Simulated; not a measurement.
Values are calculated unless marked as measured or tabulated.
Species: the thorium ion Th3+. Configuration: [Rn] 6f1 (not the ground configuration).

Level of theory: scalar-relativistic Kohn-Sham, BLYP, spin-polarised, spherical densities, finite nucleus; open shells are filled with parallel spins first (spin-orbit coupling, left out, can overturn this in heavy ions); Fermi nuclear charge, rms radius 5.7848 fm (a radial shooting solver on a logarithmic mesh with Libxc functionals).

Energy parts (hartree):
total: -26432.7924
kinetic: 30777.4610
electron-nucleus: -66542.9865
Hartree: 9786.3638
exchange-correlation: -453.6306

Orbitals (lengths in bohr, moments of r in powers of bohr; r(max) is where P^2 peaks):
orbital,occ.,eigenvalue (hartree),<r>,r(max)
1s up,1,-4040.448,0.01410,0.008453
1s down,1,-4040.448,0.01410,0.008453
2s up,1,-750.1478,0.05923,0.04996
2s down,1,-750.1478,0.05923,0.04996
2p up,3,-628.4098,0.05486,0.04243
2p down,3,-628.4098,0.05486,0.04243
3s up,1,-188.7523,0.1528,0.1412
3s down,1,-188.7520,0.1528,0.1412
3p up,3,-154.7417,0.1565,0.1434
3p down,3,-154.7414,0.1565,0.1434
3d up,5,-124.1165,0.1422,0.1171
3d down,5,-124.1162,0.1422,0.1171
4s up,1,-48.17704,0.3318,0.3149
4s down,1,-48.17684,0.3318,0.3150
4p up,3,-37.05025,0.3565,0.3355
4p down,3,-37.05008,0.3565,0.3355
4d up,5,-25.47633,0.3707,0.3390
4d down,5,-25.47614,0.3707,0.3390
4f up,7,-13.08374,0.3702,0.2962
4f down,7,-13.08344,0.3702,0.2962
5s up,1,-11.37038,0.6973,0.6597
5s down,1,-11.36934,0.6973,0.6597
5p up,3,-7.97512,0.7846,0.7324
5p down,3,-7.97379,0.7845,0.7323
5d up,5,-4.31034,0.9280,0.8339
5d down,5,-4.30879,0.9280,0.8339
6s up,1,-2.63820,1.519,1.407
6s down,1,-2.63714,1.519,1.407
6p up,3,-1.78514,1.820,1.658
6p down,3,-1.78395,1.819,1.658
6f up,1,-0.41217,4.720,4.355

The highest occupied level is 6f up at -11.216 eV. Summed over all electrons, <r^2> = 72.74 bohr^2, which gives a Langevin (diamagnetic) susceptibility term of -57.6 x 10^-6 cm^3/mol. Spin moment in Bohr magnetons: 1. The density falls to 0.001 e/bohr^3 at r = 4.70 bohr. The spin density at the nucleus is -0.4656 e/bohr^3 (1s 0.0052, 2s -0.0239, 3s -0.1670, 4s 0.1624, 5s -0.6984, 6s 0.2560). The electron density at the nucleus is 5.73e+06 e/bohr^3 (large components only).

Run time: the calculation behind this needed 0.35 s of wall time on one thread (processor not recorded).
